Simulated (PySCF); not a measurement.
## Removing the step error of a finite difference

System: C$_{2}$H$_{5}$BO$_{2}$ (acetoxyborane, SMILES BOC(C)=O), singlet, geometry from GFN2-xTB. Level: CAMB3LYP/6-31G, polarisability run with PySCF. Sums are taken with unrounded values, so a last digit can differ.

Second differences of the energy in a field along z gave a polarisability along z of 30.626 bohr³ at step 0.005 and 30.646 bohr³ at step 0.02 (atomic units).

Task: Extrapolate to zero step.

Result: The leading error of a symmetric difference goes as h², so A(h) = A0 + c h². Then c = (30.646 - (30.626))/(0.02² - 0.005²) = 55.1 (atomic units) and A0 = 30.626 - c × 0.005² = 30.624 bohr³. The analytic value from the same program and level is 30.624 bohr³: the smaller step missed it by 0.001, the extrapolation by 0.000.
